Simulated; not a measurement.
A set of 12 reactions (substitution), with CCSD(T)/CBS values in kJ/mol:

```json
{"reaction": "`[CH3][InH][C]#N` + CH₃OH → `COC#N` + `[CH3][InH2]`", "ΔE": "137.8"}
{"reaction": "`C#[C][SnH2][CH3]` + `C=CN[SiH2]Cl` → `C=CN(C)[SiH2]Cl` + `C#[C][SnH3]`", "ΔE": "56.2"}
{"reaction": "`C=C(C)CC` + `N#CO` → `CCOC#N` + `C=CC`", "ΔE": "34.5"}
{"reaction": "`C[SiH2]N(C)[SiH3]` + `O[AsH][SiH3]` → `CO[AsH][SiH3]` + `CN([SiH3])[SiH3]`", "ΔE": "98.2"}
{"reaction": "`CB(F)BC=N` + H₂S → `N=CS` + `BB(C)F`", "ΔE": "23.6"}
{"reaction": "`FC(F)(F)Cc1ccccc1` + `CCO` → `CCOC(F)(F)F` + `Cc1ccccc1`", "ΔE": "-2.3"}
{"reaction": "`CCCCCCCCCCS` + H–F → `FCS` + `CCCCCCCCC`", "ΔE": "60.1"}
{"reaction": "`CO[SiH2]S[SiH2]OC` + `N[SiH](N)[SiH3]` → `CN[SiH](N)[SiH3]` + `CO[SiH2]S[SiH2]O`", "ΔE": "-30.1"}
{"reaction": "`C#C[SiH](C)OC` + `O[SiH2]F` → `C#CO[SiH2]F` + `CO[SiH2]C`", "ΔE": "159.7"}
{"reaction": "`C=NC(C)=S` + H₂Se → `CC(=S)[SeH]` + `C=N`", "ΔE": "7.9"}
{"reaction": "`NCc1ccccc1` + CH₃OH → `COc1ccccc1` + CH₃NH₂", "ΔE": "25.7"}
{"reaction": "`C[O][Al]([CH3])[F]` + `[OH][Sn][OH]` → `C[O][Sn][OH]` + `[CH3][Al]([OH])[F]`", "ΔE": "-1.4"}
```

Gas-phase electronic energies from the program, PBE0-D4/def2-TZVP geometries. CBS: MP2 limit from def2 TZ/QZ plus the TZ coupled-cluster correction, frozen cores. This one scheme is used for every species. DFT in def2-TZVPP. B3LYP here is the variant with VWN-RPA as its local correlation; programs differ in this. Elements past krypton have def2 core potentials. For As, In, Se, Sn outer-core shells are correlated without core-valence functions, which leaves a few kJ/mol of doubt a bond. Scalar relativity is left out up to krypton. One conformer a species, not always the lowest.

Give the mean, mean absolute and largest difference (level minus CCSD(T)/CBS, kJ/mol) for: PBE-D4, r2SCAN-D4, PBE0-D4, B3LYP-D4, B2PLYP, PBE0, B3LYP, HF/def2-TZVPP, SCS-MP2/def2-TZVPP, CCSD/def2-TZVPP, CCSD(T)/def2-TZVPP, SCS-MP2/def2-QZVPP, HF/CBS(def2), CCSD/CBS(def2). (An estimate is asked.)

The program gave:
```
             level  mean  mean absolute  largest
            PBE-D4  -8.6            9.3    -32.9
         r2SCAN-D4  -7.3            8.8    -26.3
           PBE0-D4  -6.2            7.7    -25.8
          B3LYP-D4  -7.5            9.3    -22.9
            B2PLYP  -5.6            6.9    -16.3
              PBE0  -7.1            8.8    -25.7
             B3LYP  -8.7           11.2    -26.7
     HF/def2-TZVPP  -6.7           12.8    -22.8
SCS-MP2/def2-TZVPP  -2.0            2.3     -5.8
   CCSD/def2-TZVPP  -2.0            3.2     -6.5
CCSD(T)/def2-TZVPP  -2.2            2.5     -6.1
SCS-MP2/def2-QZVPP  -0.6            1.6     -5.2
      HF/CBS(def2)  -6.5           12.9    -22.5
    CCSD/CBS(def2)   0.2            1.1      2.0
```

The largest T1 diagnostic in the set is 0.018, for `[OH][Sn][OH]` (customary mark 0.02).

CCSD(T)/CBS is a level of theory with its own doubt, and the functionals carry their triple-zeta basis error, so these figures describe this set and don't rank the functionals.

Wall-clock times of runs on species here (2 to 33 atoms): PBE-D4/def2-TZVPP single point (47 runs), 0.2 to 14 s each on 2 to 11 threads, plus one NVIDIA H100 GPU for 12 of the runs; B3LYP-D4/def2-TZVPP single point (47 runs), 0.25 to 17 s each on 2 to 11 threads, plus one NVIDIA H100 GPU for 12 of the runs; r2SCAN-D4/def2-TZVPP single point (47 runs), 0.45 to 18 s each on 2 to 11 threads, plus one NVIDIA H100 GPU for 12 of the runs; CCSD(T)/def2-TZVPP single point (47 runs), 0.25 s to 15 min each on 2 to 11 threads, plus one NVIDIA H100 GPU for 17 of the runs; PBE0-D4/def2-TZVP relaxation (47 runs), 0.6 s to 2.8 min each on 2 to 11 threads, plus one NVIDIA H100 GPU for 13 of the runs; PBE0-D4/def2-TZVP vibrational analysis (37 runs), 1.2 s to 13 min each on 2 to 4 threads, plus one NVIDIA H100 GPU for 6 of the runs. They ran on various AMD EPYC, Arm Neoverse and Intel Xeon processors (where recorded). Some hosts and some GPUs were shared, so the times are rough. The program was a development build.
